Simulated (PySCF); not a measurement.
Species: WCp(NO)2Me, C₆H₈N₂O₂W (singlet state).
Bonds: W1–C2, W1–C3, W1–C4, W1–C5, W1–C6, W1–N12, W1–N14, W1–C16, C2–C3, C2–C6, C3–C4, C4–C5, C5–C6, N12–O13, N14–O15. Hydrogens: H7 on C2; H8 on C3; H9 on C4; H10 on C5; H11 on C6; H17, H18, H19 on C16.

Computed, not measured: PBE0-D3(BJ)/def2-SVP geometry optimisation, gas phase, def2 core potentials past Kr in PySCF 2.14.0.

Q: Give the optimised bond lengths and angles.

A: 
```json
{"bond": "W1–C2, W1–C3", "length (bohr)": "4.488"}
{"bond": "W1–C4, W1–C6", "length (bohr)": "4.561"}
{"bond": "W1–C5", "length (bohr)": "4.587"}
{"bond": "W1–N12, W1–N14", "length (bohr)": "3.444"}
{"bond": "W1–C16", "length (bohr)": "4.109"}
{"bond": "C2–C3 and 4 like bonds", "length (bohr)": "2.686"}
{"bond": "C2–H7 and 4 like bonds", "length (bohr)": "2.058"}
{"bond": "N12–O13, N14–O15", "length (bohr)": "2.210"}
{"bond": "C16–H17, C16–H18, C16–H19", "length (bohr)": "2.082"}
```

Bonds in one row agree within 0.02 bohr and their mean is given. A selection of angles:
```json
{"angle": "C2–W1–C3", "degrees": "34.8"}
{"angle": "C2–W1–C4", "degrees": "57.5"}
{"angle": "C2–W1–N12", "degrees": "124.9"}
{"angle": "C2–W1–N14", "degrees": "98.9"}
{"angle": "C2–W1–C16", "degrees": "133.6"}
{"angle": "C3–W1–N12", "degrees": "98.5"}
{"angle": "C3–W1–C16", "degrees": "132.5"}
{"angle": "C4–W1–C5", "degrees": "34.1"}
{"angle": "C4–W1–N12", "degrees": "103.6"}
{"angle": "C4–W1–N14", "degrees": "156.2"}
{"angle": "C4–W1–C16", "degrees": "98.0"}
{"angle": "C5–W1–N12", "degrees": "134.7"}
{"angle": "C5–W1–N14", "degrees": "132.9"}
{"angle": "C5–W1–C16", "degrees": "80.4"}
{"angle": "C6–W1–N14", "degrees": "102.5"}
{"angle": "C6–W1–C16", "degrees": "99.3"}
{"angle": "N12–W1–N14", "degrees": "92.4"}
{"angle": "N12–W1–C16", "degrees": "97.3"}
{"angle": "W1–C2–C3", "degrees": "72.6"}
{"angle": "W1–C2–H7", "degrees": "119.6"}
{"angle": "C3–C2–C6", "degrees": "108.0"}
{"angle": "C3–C2–H7", "degrees": "125.9"}
{"angle": "W1–C4–C3", "degrees": "71.2"}
{"angle": "W1–C4–H9", "degrees": "120.9"}
{"angle": "C4–C5–C6", "degrees": "108.6"}
{"angle": "W1–N12–O13", "degrees": "173.0"}
{"angle": "W1–C16–H17", "degrees": "111.7"}
{"angle": "W1–C16–H18", "degrees": "110.3"}
{"angle": "H17–C16–H18", "degrees": "107.6"}
```

Dihedral angles: C2–W1–C4–C3 -38° (synclinal); C2–W1–C5–C4 -79° (synclinal). The mirror-image conformer, all signs reversed, is as good.

The C–W distances run from 2.174 Å (W1–C16) to 2.427 Å (W1–C5), a spread of 0.253 Å. W1 (tungsten bonded to 6 C and 2 N) has angles from 34.1° to 156.2°.

Point group: near Cs, missed by 0.14 Å at most; the miss may be what the optimiser left on a soft mode. No frequency check.

Time: 10 min of wall time; peak memory 1.1 GiB. Hardware: one thread, Arm Neoverse V2 (aarch64), shared host. These figures are those of the optimisation.
